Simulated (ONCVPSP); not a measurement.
**Cutoff test, F, ONCV**

* Element: fluorine (F)
* Generator: ONCVPSP 4.0.1
* Type: optimised norm-conserving Vanderbilt (ONCV)
* Functional: PBE
* Relativity: scalar-relativistic
* Frozen core: [He]
* Valence charge: 7
* Reference configuration: 2s2 2p4.5 (charge +0.5)
* Partial waves: 2s: rc 0.75 bohr, ncon 3, nbas 8, qcut 6.8 1/bohr, 2 projectors, debl 1.4 Ha; 2p: rc 1.60 bohr, ncon 3, nbas 6, qcut 10.7 1/bohr, 2 projectors, debl 3.9 Ha; d scattering state at 0.12 Ha: rc 1.30 bohr, ncon 4, nbas 7, qcut 8.8 1/bohr, 3 projectors, debl 3.9 Ha
* Local potential: polynomial inside 0.45 bohr (lpopt 5, dvloc0 0 Ha)
* Core correction: Teter function, fcfact 4.5, rcfact 1.4

In the s channel the program set the typed energies aside and used -1.404, 0.250 Ha.

Task: For each optimised wave give the share of its norm inside rc, the residual kinetic energy above qcut (Ha) and the cutoffs (Ha) for errors of 10, 1, 0.1 and 0.01 mHa per electron.

Result:

| wave | norm inside rc | residual KE | 10 mHa | 1 mHa | 0.1 mHa | 0.01 mHa |
| --- | --- | --- | --- | --- | --- | --- |
| 2s | 0.335 | 1.7e-02 | 28.1 | 303.2 | 479.2 | not reached |
| s projector 2 | 0.049 | 3.6e-03 | 12.7 | 46.1 | 401.9 | 689.1 |
| 2p | 0.854 | 4.6e-08 | 24.4 | 30.8 | 36.2 | 40.1 |
| p projector 2 | 0.125 | 7.4e-08 | 27.0 | 35.4 | 42.1 | 47.4 |
| d projector 1 | 0.002 | 6.5e-08 | 1.0 | 3.7 | 11.2 | 21.4 |
| d projector 2 | 0.128 | 1.1e-04 | 19.9 | 30.1 | 39.0 | 73.2 |
| d projector 3 | 0.078 | 8.6e-04 | 28.3 | 38.0 | 47.7 | 83.8 |

The occupied waves need 303 Ha and 479 Ha for 1 and 0.1 mHa. Rows with under 1 % of the norm inside rc give no meaningful cutoff. Its largest configuration-test error is +1257 meV.

Timing: the ONCVPSP run behind this needed 4.6 s of wall time on one thread (processor not recorded).
